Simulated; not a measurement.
Two isomers of C2H9AsSi: A = `CC[AsH][SiH3]`, B = `C[AsH]C[SiH3]`.

Calculated with an electronic-structure code (gas phase, PBE0-D4/def2-TZVP geometries, no zero-point term in ΔE). CCSD(T)/CBS is the MP2 limit (def2-TZVPP, def2-QZVPP) plus CCSD(T) − MP2 in def2-TZVPP, frozen cores. Functionals use def2-TZVPP. B3LYP here is the variant with VWN-RPA as its local correlation; programs differ in this. For As outer-core shells are correlated without core-valence functions, which leaves a few kJ/mol of doubt a bond. Scalar relativity is left out up to krypton. One conformer a species, not always the lowest.

(1) Which isomer does CCSD(T)/CBS put lower? Give the gap. (An estimate is asked.)

(2) Give E(B) − E(A) in kJ/mol with CCSD(T)/def2-TZVPP, HF/def2-TZVPP, CCSD/def2-TZVPP, B2PLYP, B3LYP-D4, ωB97M-V, r2SCAN-D4. (Best estimate.)

(3) Does the order hold for the free energy at 298.15 K (harmonic terms from PBE0-D4)? (Best estimate.)

Largest T1 diagnostic: 0.011.

Results:

(1) Computed: A, by 9.4 kJ/mol.

(2) The program gave: CCSD(T)/def2-TZVPP 6.5, HF/def2-TZVPP 8.1, CCSD/def2-TZVPP 6.6, B2PLYP 8.7, B3LYP-D4 11.2, ωB97M-V 7.0, r2SCAN-D4 11.9. None reverses the order clearly.

(3) Computed: Yes: G(B) − G(A) = +4.0 kJ/mol, for one conformer each. Modes under 60 cm⁻¹, often nearly free rotors, make the harmonic entropy too high.

Leaving LDA and LC-ωPBE aside and taking each functional with its dispersion term where it has one, the values, not all of them listed here, spread over 9.4 kJ/mol, from ωB97M-V to PBE-D4. At CCSD(T), def2-SVP lies +11.5 kJ/mol from the extrapolated value and def2-TZVPP −2.9 kJ/mol.

Wall-clock times of runs on species here (13 atoms): PBE-D4/def2-TZVPP single point (2 runs), 2.8 to 4.3 s each; PBE0-D4/def2-TZVPP single point (2 runs), 3.8 to 6 s each; B3LYP-D4/def2-TZVPP single point (2 runs), 6 to 9.1 s each; wB97M-V/def2-TZVPP single point (2 runs), 14 to 15 s each; PBE0-D4/def2-TZVP relaxation (2 runs), 35 to 64 s each; CCSD(T)/def2-TZVPP single point (2 runs), 4.1 to 4.2 min each. They ran on 4 threads of Arm Neoverse V2 or virtual AMD Turin. The hosts were shared, and the program was a development build.
